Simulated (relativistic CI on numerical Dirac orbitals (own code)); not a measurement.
**Forbidden transitions in Md9+**

These numbers are calculated, not measured: Dirac-Coulomb-Breit CI, orbitals from a KLI potential per configuration, model QED, unscaled Slater integrals (own radial code, finite nucleus).

CI space (outside the closed core [Xe] 4f14 5d10): 5f6.6s2.6p6, 5f8.6s2.6p4, 5f8.6s.6p5, 5f8.6p6, 5f7.6s.6p6, 5f5.6s2.6p6.7s, 5f4.6s2.6p6.7s2, 5f5.6s2.6p6.8s. Levels of other configurations are missing.

```tsv
λ vac (nm)	Lower	Upper	Type	A (s⁻¹)	log gf
241.91	5f8.6s2.6p4 9G_8 [1]	5f8.6s2.6p4 5K_9 [30]	M1	1.60e+01	-6.57
264.13	5f8.6s2.6p4 9G_8 [1]	5f8.6s2.6p4 7G_7 [25]	M1	2.13e+02	-5.48
300.79	5f8.6s2.6p4 9F_7 [2]	5f8.6s2.6p4 7F_6 [29]	M1	4.55e+01	-6.10
301.55	5f8.6s2.6p4 9G_8 [1]	5f8.6s2.6p4 5I_8 [19]	M1	2.82e+02	-5.18
322.78	5f8.6s2.6p4 9F_7 [2]	5f8.6s2.6p4 7F_6 [27]	M1	1.06e+02	-5.67
331.58	5f8.6s2.6p4 9F_7 [2]	5f8.6s2.6p4 7G_7 [25]	M1	1.43e+02	-5.45
337.55	5f8.6s2.6p4 7F_6 [3]	5f8.6s2.6p4 7F_6 [27]	M1	1.78e+02	-5.40
367.74	5f8.6s2.6p4 9F_6 [4]	5f8.6s2.6p4 7F_6 [27]	M1	3.53e+01	-6.03
379.91	5f8.6s2.6p4 9F_7 [2]	5f8.6s2.6p4 7H_6 [21]	M1	4.88e+01	-5.86
409.29	5f8.6s2.6p4 9F_6 [4]	5f8.6s2.6p4 5F_5 [23]	M1	4.88e+01	-5.87
411.52	5f8.6s2.6p4 9F_7 [2]	5f8.6s2.6p4 5G_6 [17]	M1	1.18e+02	-5.41
416.73	5f8.6s2.6p4 7G_7 [6]	5f8.6s2.6p4 7F_6 [29]	M1	4.34e+01	-5.83
478.25	5f8.6s2.6p4 7G_7 [6]	5f8.6s2.6p4 7G_7 [25]	M1	6.54e+01	-5.47
480.01	5f8.6s2.6p4 9F_5 [5]	5f8.6s2.6p4 5F_5 [23]	M1	3.29e+01	-5.90
487.51	5f8.6s2.6p4 9F_6 [4]	5f8.6s2.6p4 5G_6 [17]	M1	2.24e+01	-5.98
585.72	5f8.6s2.6p4 7G_7 [6]	5f8.6s2.6p4 7H_6 [21]	M1	1.95e+02	-4.89
589.95	5f8.6s2.6p4 9G_8 [1]	5f8.6s2.6p4 7G_7 [6]	M1	9.87e+01	-5.11
592.19	5f8.6s2.6p4 7F_6 [3]	5f8.6s2.6p4 5F_5 [13]	M1	6.61e+01	-5.42
747.87	5f8.6s2.6p4 9F_4 [9]	5f8.6s2.6p4 5F_3 [20]	M1	5.80e+01	-5.47
814.18	5f8.6s2.6p4 7F_6 [3]	5f8.6s2.6p4 7F_5 [10]	M1	6.40e+01	-5.16
```

Terms are leading LS components. Brackets give the number of a level in order of energy, since labels repeat. The list gives strong lines, with weight on those to low levels, among the lowest 400 of 9742 levels, so that lines to higher ones, which can be the strongest, are missing. Levels whose partners in the same complex of configurations lie outside the list can be far off, and so can their lines. Rates are taken at the computed energies, electric ones in the length gauge.

At this charge transitions that keep the count of f electrons are usually good to a few per cent. Terms inside the open d or f shell come out 10 to 20 % too wide with unscaled integrals. Levels and lines within the n = 5 or 6 shells can be off by up to 10 % or somewhat more, and those that change n by about 2 %, since core polarisation is missing. Levels that differ in their count of f electrons can be misplaced by several ten thousand cm⁻¹, since the correlation energy of f electrons is missing or only estimated; rates across such gaps can be off by orders of magnitude. The computed lowest level isn't the tabulated ground level, which NIST ASD gives as 5f6 7F0; for such ions that label comes from theory and may be the wrong one.

LS names give the leading component of a level, which can be under half, so a name can repeat, a term be missing and a line seem to break the LS rules.

Time and hardware: the run behind this took 20 s of wall time on one thread (processor not recorded).
